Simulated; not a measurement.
The numbers below are computed, except where a source is named.
Neutral darmstadtium, 110 electrons, occupied as [Rn] 5f14 6d10 (a chosen configuration; the ground configuration is not known). Code: a radial shooting solver on a logarithmic mesh with Libxc functionals. Model: Dirac Kohn-Sham, PBEsol, spin-unpolarised, spherical densities, finite nucleus; Fermi nuclear charge, rms radius 6.05 fm (estimated from 0.836 A^(1/3) + 0.57 fm).

Spin-orbit splittings of the eigenvalues, e(l+1/2) - e(l-1/2), with zeta = 2 splitting/(2l+1) and mean radii in bohr:

shell  occ.  splitting (eV)  zeta (eV)  <r> j=l-1/2  <r> j=l+1/2
2p        6            9779       6519      0.03253      0.04556
3p        6            2354       1569       0.1021       0.1253
3d       10           411.8      164.7       0.1069       0.1133
4p        6           665.4      443.6       0.2324       0.2751
4d       10           109.6      43.85       0.2667       0.2782
4f       14           32.00      9.141       0.2577       0.2631
5p        6           187.7      125.1       0.4789       0.5640
5d       10           26.85      10.74       0.5996       0.6258
5f       14           5.358      1.531       0.7453       0.7641
6p        6           36.41      24.27        1.053        1.303
6d       10           2.316     0.9264        1.871        2.082

Timing: the run behind this took 0.22 s (wall time) on one thread (processor not recorded).
